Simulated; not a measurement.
**Ligand exchange: CHFO + C3H8OSn → CH2O2 + C3H7FSn**

Species: CHFO (formyl fluoride) `O=CF`, singlet; C3H8OSn `C[CH](C)[Sn][OH]`, singlet; CH2O2 `O=CO`, singlet; C3H7FSn `C[CH](C)[Sn][F]`, singlet. The partners trade F for OH: C–F and Sn–OH bonds give way to C–OH and Sn–F.

Shapes, held fixed at every level: PBE0-D4/def2-TZVP. Flexible molecules stand in one conformer, not always the lowest. Programs: an electronic-structure code. The zero-point and thermal change to 298 K, harmonic and unscaled (PBE0-D4/def2-TZVP), is +3.7 kJ/mol.

Question: Estimate ΔH(298 K) of this reaction.

Answer: The highest level, CCSD(T)/def2-TZVPP, gives ΔH(298 K) = -59.2 kJ/mol; the levels span -70.0 to -59.0. The column of differences is taken from that level and isn't an error. No measured value is set beside it here. For atoms past krypton def2 sets carry core potentials with scalar relativity. Outer-core shells of Sn are correlated in most correlated rows, in sets that cover them unevenly.

```csv
level,kind,ΔH(298 K) (kJ/mol),less CCSD(T)/def2-TZVPP
SPW92/def2-TZVPP,LDA,-65.3,-6.1
r2SCAN-D4/def2-TZVPP,meta-GGA,-66.5,-7.3
r2SCAN0-D4/def2-TZVPP,global hybrid,-68.8,-9.6
B2PLYP/def2-TZVPP,double hybrid,-65.3,-6.1
MP2/def2-TZVPP,perturbation theory,-59.0,+0.2
CCSD/def2-SVP,coupled cluster or CI,-70.0,-10.8
CCSD(T)/def2-TZVPP,coupled cluster or CI,-59.2,0.0
```

Cost: 28 timed runs behind this (inputs of 4 to 13 atoms) took 0.3 s to 6.8 min of wall time each (median 4.5 s), on 2 to 8 threads of various AMD EPYC and Arm Neoverse processors. The hosts were shared with other jobs. The program was a development build.
